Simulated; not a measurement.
Total energies of Au(NCMe)Br (C2H3AuBrN) from the program at PBE-D4/def2-TZVP, gas phase (1 Eh = 27.2114 eV = 2625.5 kJ/mol). The reference geometry is relaxed at PBE-D4/def2-SVP.

```xyz
8

Au    1.379    0.953    2.230
N     0.394    0.274    0.648
C    -0.182   -0.125   -0.288
C    -0.897   -0.619   -1.448
H    -1.548   -1.471   -1.164
H    -0.181   -0.963   -2.222
H    -1.529    0.183   -1.880
Br    2.563    1.768    4.124
```

```
                 state   geometry  energy (Eh)
      charge 0 singlet  reference  -2842.27436
      charge 1 doublet  reference  -2841.95553
free Au atom (doublet)          –   -135.74600
 free N atom (quartet)          –    -54.53214
 free C atom (triplet)          –    -37.79597
 free H atom (doublet)          –     -0.49962
free Br atom (doublet)          –  -2573.72072
```

In the def2 sets Au takes a core potential; there is no spin–orbit coupling.

(1) Work out the vertical ionisation energy to the doublet.

(2) What is the binding energy per atom against free atoms?

(1) E(charge 1 doublet) − E(charge 0 singlet) = -2841.95553 − (-2842.27436) = 0.31883 Eh = 8.68 eV. For comparison, −ε of the highest occupied level is 5.61 eV at this level, 3.07 eV less.

(2) Atoms: 1 × (-135.74600) + 1 × (-54.53214) + 2 × (-37.79597) + 3 × (-0.49962) + 1 × (-2573.72072) = -2841.08966 Eh. Binding: -2841.08966 − (-2842.27436) = 1.18470 Eh = 32.24 eV, or 4.03 eV for each of 8 atoms (no zero-point energy, no counterpoise term).

At PBE-D4/def2-TZVP the gap within one spin of the charge 1 doublet nearly closes, so an electron or hole may be smeared out by delocalisation error.

Run times: of two timed runs behind this (PBE-D4/def2-TZVP single point; inputs of 8 atoms), the shorter took 1.9 s of wall time and the longer 17 s, on 4 threads of Arm Neoverse V2. Launch command: `dft run in.yaml --threads 4 --pin off --events-out ev --progress --plain --max-ram 3916MiB`. The hosts were shared with other jobs. The program was a development build.
